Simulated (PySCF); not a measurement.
A small calculation by hand: oscillator strength and radiative lifetime

B(H)(Me)2(HNMe2) (C4H14BN), SMILES CBC.CNC (of its parts, which are bonded in the computed structure), neutral, multiplicity 1.

Geometry: PBE0-D3(BJ)/def2-SVP.

TDA-PBE0/def2-SVPD (PySCF 2.14.0) puts the first singlet state with f over 0.02 at 7.26 eV (vertical), with the transition dipole (-0.200, 0.235, -0.146) in atomic units.

Task: Find the oscillator strength, the wavelength and the radiative lifetime that this transition would have in vacuum if emission retraced absorption.

Result: 
|μ|² = 0.1165 au, so |μ| = 0.87 D. ΔE = 7.26/27.211 = 0.2668 hartree. f = (2/3) ΔE |μ|² = 0.021 (the program prints 0.021).
λ = 1239.84/7.26 = 171 nm; ν = 58556 cm⁻¹.
Einstein's coefficient A = 0.6670 ν² f s⁻¹ (ν in cm⁻¹) = 4.7e7 s⁻¹, so τ = 1/A = 21 ns. This state is S3; the lower singlets have f = 0.004, 0.017. The figure is the radiative limit of this one transition; relaxation, internal conversion, crossing to triplets and a medium change what is measured.
